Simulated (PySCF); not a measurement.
Species: C₄H₁₂O₂Si₂.
Z-matrix (Å and degrees, PBE0-D3(BJ)/def2-SVP geometry), rows numbered from 1:
```
Si
O   1  1.6656
C   2  1.4135  1  124.55
C   3  1.5332  2  107.78  1   152.13
O   4  1.3992  3  112.63  2  -177.90
C   5  1.4052  4  115.18  3   -75.42
C   6  1.5296  5  113.21  4    72.71
Si  7  1.8892  6  109.77  5   -54.74
H   1  1.4971  2  110.30  3   -53.54
H   1  1.4870  2  106.47  3  -173.55
H   1  1.4966  2  111.28  3    66.71
H   3  1.1099  2  111.30  1    35.53
H   4  1.1015  3  108.94  2   -58.63
H   4  1.1100  3  109.01  2    58.00
H   6  1.1010  5  105.88  4  -166.04
H   6  1.1099  5  109.91  4   -50.71
H   7  1.1024  6  110.42  5  -177.98
H   7  1.1032  6  109.26  5    64.59
H   8  1.4953  3  113.06  2    76.27
H   8  1.4963  3  108.18  2   -44.62
```

NICS = −σ at a ghost point: NICS(0) at the centroid of the ring atoms, NICS(1) 1 Å to either side along the normal of their mean plane, zz for the tensor component along that normal. Level: GIAO PBE0/pcSseg-1 (PySCF, non-relativistic, gas phase) on the PBE0-D3(BJ)/def2-SVP geometry, one conformer.

Ring bond lengths (Å), with Mayer bond orders in brackets: C3–C4 1.533 (1.00), C4–O5 1.399 (0.94), O5–C6 1.405 (0.93), C6–C7 1.530 (1.02), C7–Si8 1.889 (0.91), Si8–C3 1.910 (0.86).

Question: What do the NICS probes read (ppm)?

Answer: 
| ring | type | NICS(0) | NICS(1), two faces | NICS(1)zz, two faces | rms pucker (Å) | centre to ring atoms, mean (Å) |
| --- | --- | --- | --- | --- | --- | --- |
| C3–C4–O5–C6–C7–Si8 | 6-membered ring with O and Si; formal bonds all single | -3.0 | -1.7 / -3.1 | 2.9 / 1.9 | 0.24 | 1.54 |

Question: What can be read from them?

Answer: 
- C3–C4–O5–C6–C7–Si8: mean NICS(1)zz 2.4 ppm, near zero. C3, C4, C6, C7, Si8 have four or more neighbours, and the NICS criterion for π rings isn't applied.

Question: At the second NICS(1) probe listed for ring C3–C4–O5–C6–C7–Si8, 1 Å off the ring, what do the in-plane components average?

Answer: The isotropic value is a third of the trace: (3 × -3.1 − (1.9))/2 = -5.6 ppm.

Question: How do the values depend on the level or the medium?

Answer: 
```tsv
level	NICS(0), C3–C4–O5–C6–C7–Si8	mean NICS(1)zz, C3–C4–O5–C6–C7–Si8
PBE0/pcSseg-1, gas	-3.0	2.4
WP04/pcSseg-1, gas	-2.8	2.5
PBE0/pcSseg-1, IEF-PCM acetonitrile	-3.0	2.4
```

The geometry is the same throughout; the continuum's cavity takes Bondi-type radii × 1.2.

Wall time of the runs with 20 atoms in the input: WP04/pcSseg-1 NMR shielding, 70 s; PBE0/pcSseg-1 NMR shielding (2 runs), 78 to 91 s each. They ran on one thread of Arm Neoverse N1. Each time covers all that its run computed. The machines were shared, so the times are rough.
